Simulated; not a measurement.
Reactions of C2H8BClSi (`CBC([SiH3])Cl`).

Gas-phase electronic energies from the program, PBE0-D4/def2-TZVP geometries. CBS: MP2 limit from def2 TZ/QZ plus the TZ coupled-cluster correction, frozen cores. This one scheme is used for every species. Functionals use def2-TZVPP. B3LYP here is the variant with VWN-RPA as its local correlation; programs differ in this. def2 core potentials past Kr. For I, Sn outer-core shells are correlated without core-valence functions, which leaves a few kJ/mol of doubt a bond. One conformer a species, not always the lowest.

| reaction | HF/CBS(def2) (kcal/mol) | CCSD/CBS(def2) (kcal/mol) | B3LYP-D4 (kcal/mol) | CCSD(T)/CBS(def2) (kcal/mol) |
| --- | --- | --- | --- | --- |
| `CBC([SiH3])Cl` + `NC[SiH2]Cl` → `CNC[SiH2]Cl` + `BC([SiH3])Cl` | 19.3 | 20.8 | 20.1 | 20.7 |
| `CBC([SiH3])Cl` + H₂O → `OC([SiH3])Cl` + `BC` | 20.2 | 26.3 | 23.8 | 26.7 |
| `CBC([SiH3])Cl` + `[OH][SnH2][F]` → `C[O][SnH2][F]` + `BC([SiH3])Cl` | 23.2 | 26.5 | 25.5 | 26.7 |
| `CBC([SiH3])Cl` + HI → `[SiH3]C(Cl)I` + `BC` | 18.9 | 17.6 | 18.4 | 17.1 |

Largest T1 diagnostic: 0.014, for `[OH][SnH2][F]`.

Wall times of runs on species here (2 to 13 atoms): PBE0-D4/def2-TZVPP single point (11 runs), 0.2 to 7.5 s each; PBE0-D4/def2-TZVP vibrational analysis (9 runs), 0.8 s to 4.4 min each. They ran on 2 to 4 threads of various AMD EPYC, Arm Neoverse and Intel Xeon processors (where recorded). Some hosts were shared, so the times are rough. The program was a development build.
